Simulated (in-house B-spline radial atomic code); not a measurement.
Ionisation energies with and without relativity, with size and susceptibility from the Dirac run. Dirac energy differences include first-order Breit, QED and recoil terms. NIST's values go from ground level to ground level; the uncertainty of those that are theory runs from under 0.1 % in few-electron ions to several per cent in heavy many-electron ones. Computed with a radial B-spline atomic code at the basis-set limit: non-relativistic Hartree-Fock and Dirac-Hartree-Fock, averages of the configuration (point nuclei without relativity, finite nuclei with it).

Some pairs differ by more than the removed electron.

| ion | configuration | configuration after | ionisation non-relativistic (eV) | ionisation Dirac Breit and QED (eV) | tabulated value (eV) | radius at density 0.001 (bohr) | diamagnetic susceptibility (10⁻⁶ cm³/mol) |
| --- | --- | --- | --- | --- | --- | --- | --- |
| Rb+ | [Ar] 3d10 4s2 4p6 | [Ar] 3d10 4s2 4p5 | 26.556 | 26.570 | 27.28954 | 3.629 | -24.897 |
| Ag+ | [Kr] 4d10 | [Kr] 4d9 | ? | ? | ? | ? | ? |
| Gd+ | [Xe] 4f7 5d1 6s1 | [Xe] 4f7 5d1 | ? | ? | ? | ? | ? |
| Tm+ | [Xe] 4f13 6s1 | [Xe] 4f13 | 10.430 | 11.143 | 12.065 | 4.418 | -41.566 |
| U+ | [Rn] 5f3 7s2 | [Rn] 5f4 | - | 12.580 | 11.6 | 5.086 | -68.635 |

(1) Fill in the row of Ag+.

(2) Fill in the row of Gd+.

## Answers

(1) ionisation non-relativistic (eV): 20.307; ionisation Dirac Breit and QED (eV): 19.895; tabulated value (eV): 21.4844; radius at density 0.001 (bohr): 3.509; diamagnetic susceptibility (10⁻⁶ cm³/mol): -27.24.

(2) ionisation non-relativistic (eV): 10.443; ionisation Dirac Breit and QED (eV): 11.089; tabulated value (eV): 12.076; radius at density 0.001 (bohr): 4.652; diamagnetic susceptibility (10⁻⁶ cm³/mol): -47.79.

Time and hardware: 19 timed runs behind this took 0.06 to 2.3 s of wall time each (median 1.4 s), on one thread (processor not recorded).
